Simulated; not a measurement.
Neutral meitnerium, configuration [Rn] 5f12 6d9 7s1 7p1 (a chosen configuration; the ground configuration is not known).

All-electron calculation, scalar-relativistic Kohn-Sham, PBE, spin-polarised, spherical densities, point nucleus; open shells are filled with parallel spins first (spin-orbit coupling, left out, can overturn this in heavy ions). Program: a radial shooting solver on a logarithmic mesh with Libxc functionals.

Energy parts (hartree):
part                        energy
total                  -43698.4353
kinetic                 57365.4327
electron-nucleus      -116032.0189
Hartree                 15616.3361
exchange-correlation     -648.1853

Orbitals (lengths in bohr, moments of r in powers of bohr; <r^-3> diverges for s and p1/2):
1s up: occ. 1; eigenvalue (hartree) -6602.296; <1/r> 178.3; <r^2> 0.0001529; <r> 0.01026
1s down: occ. 1; eigenvalue (hartree) -6602.296; <1/r> 178.3; <r^2> 0.0001529; <r> 0.01026
2s up: occ. 1; eigenvalue (hartree) -1326.837; <1/r> 41.93; <r^2> 0.002235; <r> 0.04311
2s down: occ. 1; eigenvalue (hartree) -1326.834; <1/r> 41.93; <r^2> 0.002235; <r> 0.04311
2p up: occ. 3; eigenvalue (hartree) -1009.380; <r^-3> 102100; <1/r> 30.22; <r^2> 0.002286; <r> 0.04307
2p down: occ. 3; eigenvalue (hartree) -1009.378; <r^-3> 102100; <1/r> 30.22; <r^2> 0.002286; <r> 0.04307
3s up: occ. 1; eigenvalue (hartree) -353.0595; <1/r> 14.97; <r^2> 0.01452; <r> 0.1124
3s down: occ. 1; eigenvalue (hartree) -353.0407; <1/r> 14.97; <r^2> 0.01452; <r> 0.1124
3p up: occ. 3; eigenvalue (hartree) -268.1887; <r^-3> 26560; <1/r> 11.81; <r^2> 0.01721; <r> 0.1216
3p down: occ. 3; eigenvalue (hartree) -268.1677; <r^-3> 26560; <1/r> 11.81; <r^2> 0.01721; <r> 0.1216
3d up: occ. 5; eigenvalue (hartree) -215.0107; <r^-3> 2419; <1/r> 10.68; <r^2> 0.01465; <r> 0.1120
3d down: occ. 5; eigenvalue (hartree) -214.9931; <r^-3> 2419; <1/r> 10.68; <r^2> 0.01464; <r> 0.1120
4s up: occ. 1; eigenvalue (hartree) -99.58856; <1/r> 6.536; <r^2> 0.06508; <r> 0.2401
4s down: occ. 1; eigenvalue (hartree) -99.57514; <1/r> 6.536; <r^2> 0.06508; <r> 0.2401
4p up: occ. 3; eigenvalue (hartree) -72.16137; <r^-3> 7616; <1/r> 5.346; <r^2> 0.08171; <r> 0.2683
4p down: occ. 3; eigenvalue (hartree) -72.15050; <r^-3> 7615; <1/r> 5.346; <r^2> 0.08170; <r> 0.2683
4d up: occ. 5; eigenvalue (hartree) -51.90956; <r^-3> 651.5; <1/r> 4.793; <r^2> 0.08812; <r> 0.2770
4d down: occ. 5; eigenvalue (hartree) -51.89708; <r^-3> 651.5; <1/r> 4.793; <r^2> 0.08810; <r> 0.2770
4f up: occ. 7; eigenvalue (hartree) -32.68489; <r^-3> 152.7; <1/r> 4.440; <r^2> 0.08035; <r> 0.2639
4f down: occ. 7; eigenvalue (hartree) -32.66591; <r^-3> 152.6; <1/r> 4.440; <r^2> 0.08032; <r> 0.2638
5s up: occ. 1; eigenvalue (hartree) -25.46693; <1/r> 3.077; <r^2> 0.2538; <r> 0.4765
5s down: occ. 1; eigenvalue (hartree) -25.41554; <1/r> 3.080; <r^2> 0.2535; <r> 0.4762
5p up: occ. 3; eigenvalue (hartree) -16.42619; <r^-3> 2134; <1/r> 2.529; <r^2> 0.3385; <r> 0.5494
5p down: occ. 3; eigenvalue (hartree) -16.36353; <r^-3> 2137; <1/r> 2.531; <r^2> 0.3382; <r> 0.5492
5d up: occ. 5; eigenvalue (hartree) -9.12582; <r^-3> 160.4; <1/r> 2.159; <r^2> 0.4363; <r> 0.6209
5d down: occ. 5; eigenvalue (hartree) -9.05889; <r^-3> 160.6; <1/r> 2.160; <r^2> 0.4362; <r> 0.6208
6s up: occ. 1; eigenvalue (hartree) -4.56343; <1/r> 1.395; <r^2> 1.066; <r> 0.9782
6s down: occ. 1; eigenvalue (hartree) -4.50978; <1/r> 1.393; <r^2> 1.068; <r> 0.9794
5f up: occ. 7; eigenvalue (hartree) -2.38493; <r^-3> 26.65; <1/r> 1.721; <r^2> 0.6617; <r> 0.7538
5f down: occ. 5; eigenvalue (hartree) -2.31928; <r^-3> 26.63; <1/r> 1.720; <r^2> 0.6636; <r> 0.7548
6p up: occ. 3; eigenvalue (hartree) -2.14992; <r^-3> 420.0; <1/r> 1.074; <r^2> 1.679; <r> 1.224
6p down: occ. 3; eigenvalue (hartree) -2.10472; <r^-3> 418.5; <1/r> 1.073; <r^2> 1.679; <r> 1.224
7s up: occ. 1; eigenvalue (hartree) -0.40003; <1/r> 0.5034; <r^2> 7.203; <r> 2.524
6d up: occ. 5; eigenvalue (hartree) -0.37672; <r^-3> 17.10; <1/r> 0.7151; <r^2> 3.835; <r> 1.814
7s down: occ. 0; eigenvalue (hartree) -0.34601; <1/r> 0.5010; <r^2> 7.339; <r> 2.544
6d down: occ. 4; eigenvalue (hartree) -0.32936; <r^-3> 17.28; <1/r> 0.7179; <r^2> 3.817; <r> 1.808
7p up: occ. 1; eigenvalue (hartree) -0.08715; <r^-3> 24.08; <1/r> 0.2973; <r^2> 21.01; <r> 4.234

The highest occupied level is 7p up at -2.371 eV. The configuration is held as typed, so some empty levels lie below it. The density falls to 0.001 e/bohr^3 at r = 4.72 bohr.

The run behind this needed 0.55 s on one thread (processor not recorded).
